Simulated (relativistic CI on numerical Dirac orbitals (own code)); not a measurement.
Method of calculation: Dirac-Coulomb-Breit CI, separate exchange-only KLI orbitals for each configuration, model QED, unscaled Slater integrals (own radial code, finite nucleus).

The strongest absorption lines from the ground level of an ion, among the configurations computed and to levels below about 999 eV (vacuum wavelength in nm, gf): 2.3451 (2.3), 2.3557 (3.4), 2.3661 (4), 2.4185 (0.15), 2.7402 (0.67), 2.8507 (0.98), 4.1887 (2.5), 4.4074 (0.63).

Q: Which ion is it?
A. Pa59+
B. Pa57+
C. Tl47+
D. Pa55+

A: B. Pa57+ has 34 electrons and the ground level 4s²4p⁴ ³P2; the strongest line goes to 4s²4p³4d ³D°3. The pattern of lines fixes the number of electrons, and along that sequence the line energies rise steadily with the charge (about as its square where n changes within one kind of shell, about linearly where n is kept but much faster in heavy ions where fine structure, which grows about as Z⁴, sets the gap, and irregularly where shells cross), which fixes Z. Configurations outside the model, such as inner-shell arrays, can give stronger lines. At this charge energies of transitions that change n are usually good to better than 1 %, and those within a shell (Δn = 0) to a few per cent.

LS names give the leading component of a level, which can be under half, so a name can repeat, a term be missing and a line seem to break the LS rules.

Timing: the run behind this took 3 s (wall time) on one thread of Intel Xeon Platinum 8488C (Sapphire Rapids). The host was shared with other jobs.
